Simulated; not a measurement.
Consider the redistribution: `[OH][InH][ZnH]` + `BN(C)CC` → `B[N](C)[ZnH]` + `C[CH2][InH][OH]`.

Isolated molecules relaxed with PBE0-D4/def2-TZVP; ΔE leaves out vibrations. CCSD(T)/CBS is the MP2 limit (def2-TZVPP, def2-QZVPP) plus CCSD(T) − MP2 in def2-TZVPP, frozen cores. DFT in def2-TZVPP. B3LYP here is the variant with VWN-RPA as its local correlation; programs differ in this. Elements past krypton have def2 core potentials. For In outer-core shells are correlated without core-valence functions, which leaves a few kJ/mol of doubt a bond. Scalar relativity is left out up to krypton. Each species was taken in one conformer, which may not be the lowest.

(1) Is it downhill or uphill in electronic energy at CCSD(T)/CBS, and by how much? (Estimate.)

(2) What do these levels give: B2PLYP, B3LYP, MP2/def2-TZVPP, SCS-MP2/def2-QZVPP, HF/CBS(def2), CCSD/CBS(def2)? (Estimate.)

Largest T1 diagnostic among the species: 0.017.

## Answers

(1) Computed: Uphill: ΔE = +17.8 kJ/mol.

(2) The calculation gave: B2PLYP 19.6, B3LYP 28.5, MP2/def2-TZVPP 4.7, SCS-MP2/def2-QZVPP 11.5, HF/CBS(def2) 38.0, CCSD/CBS(def2) 21.9 kJ/mol.

From PBE to PBE0 (25 % exact exchange), in def2-TZVPP and without D4, ΔE moves by +4.4 kJ/mol. In def2-TZVPP, CCSD(T) changes the Hartree–Fock value by −27.9 kJ/mol (the triples alone add −4.1 kJ/mol) and MP2 by −35.9 kJ/mol.

Wall times of runs on species here (6 to 15 atoms): PBE0-D4/def2-TZVPP single point (4 runs), 2.1 to 10 s each; PBE0-D4/def2-TZVP relaxation (4 runs), 20 to 68 s each; PBE0-D4/def2-TZVP vibrational analysis (3 runs), 61 s to 17 min each; CCSD(T)/def2-TZVPP single point (2 runs), 81 s to 14 min each. They ran on 4 threads of various AMD EPYC, Arm Neoverse and Intel Xeon processors. The hosts were shared with other jobs. The program was a development build.
